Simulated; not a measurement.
The gradient vanishes at this geometry of SiH5 (point group D3h).

```xyz
6

Si     0.0000     0.0000     0.0000
H      0.0000     0.0000     1.5981
H      0.0000     0.0000    -1.5981
H      1.4950     0.0000     0.0000
H     -0.7475     1.2947     0.0000
H     -0.7475    -1.2947     0.0000
```
Charge 0, spin multiplicity 2.

Question: Is this stationary point a minimum or a saddle point for frozen-core CCSD(T)/def2-TZVP, unrestricted as run? Give the evidence from the Hessian.

Answer: First-order saddle, 692i cm⁻¹. Modes (cm⁻¹): 692i, 204, 204, 831, 831, 987 (the lowest ones). The lowest imaginary mode moves mainly H4, H5, H6. Stepping along it and relaxing lowers the energy by 13.9 kcal/mol: it ends as separated H4Si + H (closest contact H3···H4 3.9 Å), SMILES [H].[SiH4], and the point group is then C3v (shallow minimum of a very loose contact (lowest mode 35 cm⁻¹)). At the final point <S²> of the reference = 0.75. At the end point: Which piece holds the spin is not read from the run. At the end point: Distances between the pieces and their soft modes are only loosely converged.
